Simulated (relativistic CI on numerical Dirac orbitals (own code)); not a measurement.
Method of calculation: Dirac-Coulomb-Breit CI, orbitals from a KLI potential per configuration, model QED, unscaled Slater integrals (own radial code, finite nucleus).

Configurations in the expansion (outside the closed core [Ne]): 3s²3p⁶3d⁹, 3s²3p⁵3d¹⁰, 3s3p⁶3d¹⁰, 3s²3p⁶3d⁸4s, 3s²3p⁶3d⁸4p, 3s²3p⁴3d¹⁰4s, 3s²3p⁶3d⁸4d, 3s²3p⁵3d⁹4s, 3s²3p⁶3d⁸4f, 3s²3p⁴3d¹⁰4p, 3s²3p⁶3d⁷4s², 3s²3p⁴3d¹⁰4d, 3s²3p⁵3d⁹4p, 3s3p⁵3d¹⁰4s, 3s²3p⁶3d⁷4s4p, 3s²3p⁵3d⁹4d, 3s3p⁵3d¹⁰4p, 3s²3p⁶3d⁸5s, 3s²3p⁶3d⁷4s4d, 3s²3p⁶3d⁷4p², 3s²3p⁵3d⁹4f, 3s3p⁶3d⁹4s, 3s²3p⁵3d⁸4s², 3s²3p⁶3d⁸5p, 3s3p⁵3d¹⁰4d, 3s²3p⁶3d⁷4p4d, 3s²3p⁶3d⁸5d, 3s²3p⁵3d⁸4s4p, 3p⁶3d¹⁰4s, 3s²3p⁶3d⁸5f, 3s3p⁶3d⁹4p, 3s²3p⁶3d⁸5g, 3s²3p⁶3d⁷4d², 3s²3p⁵3d⁸4s4d, 3s²3p⁵3d⁸4p², 3p⁶3d¹⁰4p. Levels of other configurations are missing.

At this charge energies of transitions that change n are usually good to better than 1 %, and those within a shell (Δn = 0) to a few per cent.

Outline of the computed level scheme of Md LXXV. Lowest level of each configuration: 3s²3p⁶3d⁹ ²D5/2 at 0.00 eV; 3s²3p⁵3d¹⁰ ²P°3/2 at 882.55 eV; 3s3p⁶3d¹⁰ ²S1/2 at 2817.88 eV; 3s²3p⁶3d⁸4s ⁴F9/2 at 3343.94 eV; 3s²3p⁶3d⁸4p ⁴D°7/2 at 3513.29 eV.

Some strong electric-dipole decays among the lowest 45 levels: 3s3p⁶3d¹⁰ ²S1/2 → 3s²3p⁵3d¹⁰ ²P°3/2 (7.9e+13 s⁻¹); 3s²3p⁵3d¹⁰ ²P°1/2 → 3s²3p⁶3d⁹ ²D3/2 (7.5e+13 s⁻¹); 3s²3p⁶3d⁸4p ²D°3/2 → 3s²3p⁶3d⁹ ²D3/2 (7.0e+13 s⁻¹); 3s²3p⁶3d⁸4p ²P°3/2 → 3s²3p⁶3d⁹ ²D5/2 (5.9e+13 s⁻¹); 3s²3p⁶3d⁸4p ²D°5/2 → 3s²3p⁶3d⁹ ²D5/2 (4.5e+13 s⁻¹); 3s²3p⁶3d⁸4p ²F°7/2 → 3s²3p⁶3d⁹ ²D5/2 (4.5e+13 s⁻¹); 3s²3p⁶3d⁸4p ²D°5/2 → 3s²3p⁶3d⁹ ²D5/2 (4.1e+13 s⁻¹); 3s²3p⁶3d⁸4p ⁴D°3/2 → 3s²3p⁶3d⁹ ²D5/2 (3.9e+13 s⁻¹).

LS names give the leading component of a level, which can be under half, so a name can repeat, a term be missing and a line seem to break the LS rules.

Timing: the run behind this took 6.1 s of wall time on one thread (processor not recorded).
